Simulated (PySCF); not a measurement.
Below is a simulated gas-phase C 1s photoelectron spectrum of `CCB1CCCCC1`.

Every computed line was given a Gaussian of 0.7 eV full width at half maximum and an area set by the number of equivalent atoms; the highest printed point is 100. Computed, not measured: PySCF 2.14.0, delta-SCF UKS SCAN, pcX-2 on the ionised atom, pcseg-1 elsewhere, spin-free X2C.

binding energy (eV), intensity and a bar:
```
    288.7          0 
    288.8          1 
    288.9          2 #
    289.0          4 #
    289.1          9 ###
    289.2         16 #####
    289.3         27 ########
    289.4         40 ############
    289.5         54 ################
    289.6         68 ####################
    289.7         79 ########################
    289.8         88 ##########################
    289.9         95 ############################
    290.0         99 ##############################
    290.1        100 ##############################
    290.2         97 #############################
    290.3         88 ##########################
    290.4         74 ######################
    290.5         57 #################
    290.6         40 ############
    290.7         25 ########
    290.8         15 ####
    290.9          8 ##
    291.0          4 #
    291.1          1 
    291.2          1 
    291.3          0 
    291.4          0
```

Problem. How many maxima does the curve show, and how many computed lines lie under it?

Solution. The curve has 1 maximum (at 290.1 eV). Under it lie 5 lines from 5 inequivalent carbon sites. At this width some lines have no maximum of their own.

Problem. Decompose the envelope and assign each component. Numbering: `[CH3:1][CH2:2][B:3]1[CH2:4][CH2:5][CH2:6][CH2:7][CH2:8]1`.

Solution. 
```json
{"position (eV)": "289.65", "relative area": "2", "line": "C 1s", "atoms": "C4/C8", "environment": "sp3 carbon bound to boron"}
{"position (eV)": "289.79", "relative area": "1", "line": "C 1s", "atoms": "C2", "environment": "sp3 carbon bound to boron"}
{"position (eV)": "290.18", "relative area": "1", "line": "C 1s", "atoms": "C6", "environment": "ring CH2 carbon"}
{"position (eV)": "290.19", "relative area": "2", "line": "C 1s", "atoms": "C5/C7", "environment": "ring CH2 carbon"}
{"position (eV)": "290.36", "relative area": "1", "line": "C 1s", "atoms": "C1", "environment": "methyl carbon"}
```

Problem. What are the centre and the root-mean-square width of the whole band?

Solution. The area-weighted mean of the lines is 290.00 eV. Their own spread about it is 0.27 eV (rms) and each Gaussian has σ = 0.7/2.355 = 0.30 eV; the variances add, which gives 0.40 eV.

The listed C 1s values span 0.71 eV, from C4/C8 (bonded to C, 2 H and B) to C1 (bonded to C and 3 H). The widest gap between neighbouring values is 0.39 eV, between 289.79 and 290.18 eV. Summing the Pauling electronegativity differences to the bonded atoms, each weighted by its formal bond order, gives -1.21 for the lowest site and -1.05 for the highest; the largest sum, -0.70, belongs to C5/C7, 0.17 eV below the top. The values 290.18 and 290.19 eV lie too close for their order to be trusted.

No satellites, vibrations or lifetime broadening are included. Topologically equivalent atoms share the value of their first member; where this conformer doesn't relate them by symmetry, their own values could differ. The structure is a single PBE0-D3(BJ)/def2-SVP conformer in the gas phase; no vibrational or solvent corrections.

Timing: the PySCF run behind this (23 atoms in its input) took 3.8 min (wall time) on one thread of Intel Xeon at 2.7 GHz, with a peak memory of 0.76 GiB. The host was shared with other jobs, which can slow a run.
